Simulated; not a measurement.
The numbers below are computed, except where a source is named.
All-electron atom: the hafnium ion Hf4+ in [Xe] 4f14. Code: a radial shooting solver on a logarithmic mesh with Libxc functionals. Model: Dirac Kohn-Sham, LDA (Slater exchange, Perdew-Wang correlation), spin-unpolarised, spherical densities, finite nucleus; Fermi nuclear charge, rms radius 5.347 fm.

Radial electron density D(r) = 4 pi r^2 rho(r):

| r (bohr) | D(r) (e/bohr) |
|---|---|
| 0.003179 | 36.28 |
| 0.003672 | 43.18 |
| 0.004207 | 50.40 |
| 0.004819 | 58.18 |
| 0.005566 | 66.80 |
| 0.006377 | 75.00 |
| 0.007306 | 82.85 |
| 0.008437 | 90.27 |
| 0.009666 | 95.88 |
| 0.01107 | 99.66 |
| 0.01279 | 101.3 |
| 0.01465 | 100.6 |
| 0.01679 | 97.98 |
| 0.01939 | 94.17 |
| 0.02221 | 90.93 |
| 0.02545 | 89.61 |
| 0.02939 | 91.81 |
| 0.03367 | 97.96 |
| 0.03858 | 107.4 |
| 0.04455 | 118.8 |
| 0.05104 | 127.4 |
| 0.05848 | 130.7 |
| 0.067 | 127.2 |
| 0.07737 | 117.5 |
| 0.08864 | 107.0 |
| 0.1016 | 101.0 |
| 0.1173 | 102.9 |
| 0.1344 | 110.9 |
| 0.154 | 118.2 |
| 0.1778 | 116.4 |
| 0.2037 | 102.9 |
| 0.2334 | 82.73 |
| 0.2695 | 64.94 |
| 0.3088 | 59.13 |
| 0.3538 | 63.17 |
| 0.4086 | 69.57 |
| 0.4681 | 69.34 |
| 0.5363 | 60.78 |
| 0.6193 | 46.65 |
| 0.7096 | 33.95 |
| 0.8129 | 24.83 |
| 0.9388 | 18.89 |
| 1.076 | 15.10 |
| 1.232 | 11.67 |
| 1.412 | 8.255 |
| 1.63 | 4.988 |
| 1.868 | 2.658 |
| 2.14 | 1.195 |
| 2.472 | 0.4162 |
| 2.832 | 0.1231 |
| 3.244 | 0.02856 |
| 3.747 | 0.004510 |
| 4.293 | 0.0005745 |

D(r) has 4 maxima, at r = 0.0131, 0.0585, 0.163, 0.436 bohr, and minima at 0.0252, 0.106, 0.309 bohr, inside which lie 2.01, 11.13, 29.84 electrons.

Time and hardware: the calculation behind this took 0.16 s of wall time on one thread (processor not recorded).
